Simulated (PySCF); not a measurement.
This PySCF input asks for the NMR shieldings of `InChI=1S/CH4BCl2.CH3.Ga.H/c1-2(3)4;;;/h2H,1H3;1H3;;/q-1;;+1;`; the geometry comes from GFN2-xTB.

```python
import basis_set_exchange as bse
import numpy as np
from pyscf import gto, dft
from pyscf.prop import nmr

atoms = """
C    -2.157823   -0.533988   -0.203235
B    -1.495284   -0.079645    1.182670
Cl   -0.043610   -1.236002    1.604897
Ga    1.433972    0.463905    1.173380
C     2.372695    0.247871   -0.602309
Cl   -0.566755    1.562218    0.940917
H    -1.434732   -0.583248   -1.017624
H    -2.615608   -1.517175   -0.114894
H    -2.943590    0.153500   -0.509550
H    -2.200316    0.009931    2.122308
H     2.024416    0.899593    2.553522
H     2.776811    1.194808   -0.967908
H     1.652201   -0.114801   -1.343139
H     3.196946   -0.467439   -0.561176
"""
names = dict.fromkeys(["C", "B", "Cl", "Ga", "H"], "pcSseg-1")
basis = {el: gto.basis.parse(bse.get_basis(n, elements=[el], fmt="nwchem")) for el, n in names.items()}
mol = gto.M(atom=atoms, basis=basis, charge=0, verbose=0)
mf = dft.RKS(mol, xc="PBE0")
mf.grids.level = 2
mf.grids.alignment = dft.numint.BLKSIZE   # the property module wants whole blocks of grid points
mf.conv_tol = 1e-9
mf.kernel()

calc = nmr.RKS(mf)   # GIAO
C = mf.mo_coeff
Co = C[:, mf.mo_occ > 0]
resp = mf.gen_response(singlet=True, hermi=2)
def vind(x):   # induced exchange potential for any number of trial vectors
    d = np.einsum("pi,xij,qj->xpq", C, 2 * x.reshape(-1, C.shape[1], Co.shape[1]), Co, optimize=True)
    return np.einsum("xpq,pi,qj->xij", resp(d - d.transpose(0, 2, 1)), C, Co, optimize=True).ravel()
mo1, _ = nmr.rhf.solve_mo1(calc, with_cphf=vind)
sigma = calc.kernel(mo1)
for i, s in enumerate(sigma):   # ppm
    w = np.linalg.eigvalsh((s + s.T) / 2)
    print("%2d %-2s iso %8.1f  s11 %8.1f  s22 %8.1f  s33 %8.1f" % (i, mol.atom_pure_symbol(i), w.mean(), *w))
```

Question: What are the results?

Answer: 
```
 0 C  iso    171.4  s11    160.2  s22    168.9  s33    185.1
 1 B  iso     94.7  s11     77.3  s22    103.2  s33    103.5
 2 Cl iso    892.0  s11    718.1  s22    948.7  s33   1009.3
 3 Ga iso   1401.8  s11   1165.0  s22   1252.8  s33   1787.6
 4 C  iso    183.2  s11    173.5  s22    180.7  s33    195.6
 5 Cl iso    892.9  s11    718.4  s22    948.9  s33   1011.4
 6 H  iso     31.1  s11     27.1  s22     31.7  s33     34.5
 7 H  iso     31.1  s11     26.9  s22     28.2  s33     38.2
 8 H  iso     31.1  s11     26.9  s22     28.1  s33     38.3
 9 H  iso     27.4  s11     25.2  s22     26.2  s33     30.6
10 H  iso     25.9  s11     19.5  s22     20.7  s33     37.7
11 H  iso     31.2  s11     26.6  s22     27.8  s33     39.2
12 H  iso     30.9  s11     25.5  s22     30.1  s33     37.1
13 H  iso     31.2  s11     26.6  s22     27.6  s33     39.4
```

These numbers come from an equivalent density-fitted implementation of the same equations, which agrees with the script to about 0.01 ppm for H and up to a few tenths of a ppm for heavy atoms, so last digits may differ.

Relativistic effects, spin–orbit coupling among them, are left out; they matter for Ga and for the light atoms bonded to it.

Size and cost of the density-fitted run: 180 basis functions, 50 s wall time on 1 thread of an Arm Neoverse N1, shared host; peak memory 0.87 GiB.
